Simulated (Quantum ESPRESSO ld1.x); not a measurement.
Problem. The mendelevium ion Md73+, configuration [Ar] 3d10 (the NIST ground configuration). Calculated with ld1.x of Quantum ESPRESSO 7.5: Dirac Kohn-Sham, relativistic LDA (MacDonald-Vosko exchange, VWN5 correlation), spin-unpolarised, spherical densities, point nucleus. Some entries of the table are withheld. Estimate them.

| orbital | occ. | eigenvalue (hartree) | <r> (bohr) |
|---|---|---|---|
| 1s1/2 | 2 | -5520.8839 | (1) |
| 2s1/2 | 2 | (2) | (3) |
| 2p1/2 | 2 | -1186.2870 | 0.03887 |
| 2p3/2 | 4 | -961.9825 | 0.05027 |
| 3s1/2 | 2 | -444.1906 | 0.1251 |
| 3p1/2 | 2 | -429.8305 | (4) |
| 3p3/2 | 4 | -374.1451 | (5) |
| 3d3/2 | 4 | -353.7771 | 0.1157 |
| 3d5/2 | 6 | -342.8519 | 0.1211 |

Solution. 
(1) 1s1/2 <r> (bohr): 0.01183
(2) 2s1/2 eigenvalue (hartree): -1219.6890
(3) 2s1/2 <r> (bohr): 0.04866
(4) 3p1/2 <r> (bohr): 0.1167
(5) 3p3/2 <r> (bohr): 0.1355

Time and hardware: the run behind this needed 0.65 s of wall time on one thread of Intel Xeon at 2.6 GHz. The host was shared with other jobs, which can slow a run.
